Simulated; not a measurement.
Reactions of C5H6F2 (`FC1=CC(F)CC1`).

Program: an electronic-structure code. Geometries: PBE0-D4/def2-TZVP. ΔE: electronic, gas phase. CBS: MP2 limit from def2 TZ/QZ plus the TZ coupled-cluster correction, frozen cores. This one scheme is used for every species, atoms too. For atomizations the MP2-based limit and the directly extrapolated one differ by several kJ/mol either way, and by 10 to 25 for some Ge, Se and Sn compounds, so smaller differences from it don't rank the levels. Functionals use def2-TZVPP. Open shells (•) are unrestricted, without spin–orbit coupling. Spin–orbit coupling would lower the free atoms: a little for C, F.

| reaction | PBE-D4 (kJ/mol) | PBE0-D4 (kJ/mol) |
| --- | --- | --- |
| `FC1=CC(F)CC1` → `F[C@H]1C=CC[C@@H]1F` | 17 | 15 |
| `FC1=CC(F)CC1` + H₂ → `FC1C=CCC1` + H–F | -71 | -79 |
| `FC1=CC(F)CC1` → 5 C• + 2 F• + 6 H• | 5820 | 5694 |
| `FC1=CC(F)CC1` → `FC1=CCCC1F` | 12 | 12 |
| `FC1=CC(F)CC1` + H₂ → `FC1=CCCC1` + H–F | -71 | -79 |
| `FC1=CC(F)CC1` → `FC1=CCC(F)C1` | 6 | 5 |

(1) Give the CCSD(T)/CBS values in the same order. (An estimate is asked.)

Largest T1 diagnostic: 0.011, for `FC1=CC(F)CC1`.

Answers

(1) Computed: 7, -92, 5610, 11, -86, 5 kJ/mol.

Wall-clock times of runs on species here (2 to 13 atoms): PBE-D4/def2-TZVPP single point (8 runs), 0.1 to 6 s each; CCSD(T)/def2-TZVPP single point (8 runs), 0.1 s to 33 min each. They ran on 2 to 4 threads of various AMD EPYC and Arm Neoverse processors (where recorded). Some hosts were shared, and the program was a development build.
